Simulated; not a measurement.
All-electron atom: Db2+ in [Rn] 5f14 6d2 7s1. All-electron calculation, scalar-relativistic Kohn-Sham, PBE, spin-polarised, spherical densities, finite nucleus; open shells are filled with parallel spins first (spin-orbit coupling, left out, can overturn this in heavy ions); Fermi nuclear charge, rms radius 5.96 fm (estimated from 0.836 A^(1/3) + 0.57 fm). Program: a radial shooting solver on a logarithmic mesh with Libxc functionals.

Radial electron density D(r) = 4 pi r^2 rho(r):

r (bohr),D(r) (e/bohr),spin D(r)
0.0008922,40.55,0.00142
0.001219,56.75,0.00193
0.001665,77.22,0.00252
0.002257,100.6,0.00309
0.003083,125.8,0.00349
0.004212,147.5,0.00342
0.005754,159.2,0.00255
0.007861,156.4,0.000863
0.01074,143.2,-0.000903
0.01467,137.2,-0.000893
0.02004,158.8,0.00288
0.02738,200.2,0.0102
0.03711,213.8,0.0197
0.0507,182.3,0.0363
0.06927,176.0,0.0568
0.09463,211.3,0.0342
0.1293,178.1,-0.0177
0.1766,140.6,0.0454
0.2413,161.6,0.0754
0.3296,103.8,0.0149
0.4503,60.75,0.148
0.6103,59.67,0.105
0.8338,38.20,0.0318
1.139,20.52,0.434
1.556,9.364,1.21
2.126,3.279,1.52
2.904,1.094,0.932
3.968,0.2500,0.245
5.421,0.02286,0.0228
7.405,0.0005064,0.000506

D(r) has 5 maxima, at r = 0.00633, 0.0345, 0.0993, 0.236, 0.546 bohr, and minima at 0.0138, 0.0614, 0.171, 0.465 bohr, inside which lie 1.79, 10.66, 30.32, 63.03 electrons.

The calculation behind this took 0.47 s on one thread (processor not recorded).
